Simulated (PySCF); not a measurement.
Ligand exchange on a metal centre used in film growth or etching (Zn N(CH3)2-Br). Gas-phase values, no solvent. One relaxed conformer stands for each flexible species; it need not be the lowest.

The charge on the central atom (Mulliken) from two functionals at the same geometries (TPSS-D3(BJ)/def2-SVP), both in PySCF: PBE-D3(BJ)/def2-TZVP and B3LYP-D3(BJ)/def2-TZVP. B3LYP has the VWN-RPA correlation part, as in Gaussian. 

```csv
species,PBE-D3(BJ)/def2-TZVP (e),B3LYP-D3(BJ)/def2-TZVP (e)
0 of 2 N(CH3)2 replaced by Br ([Zn(N(CH3)2)2]),0.05,0.18
1 of 2 N(CH3)2 replaced by Br ([Zn(N(CH3)2)(Br)]),0.26,0.35
2 of 2 N(CH3)2 replaced by Br ([Zn(Br)2]),0.46,0.51
```

Over these rows, drawn at random from the members with no instability flagged (it was tested for open shells, ions and some series alone), PBE minus B3LYP-D3(BJ): mean -0.09 e, from -0.13 e to -0.05 e.
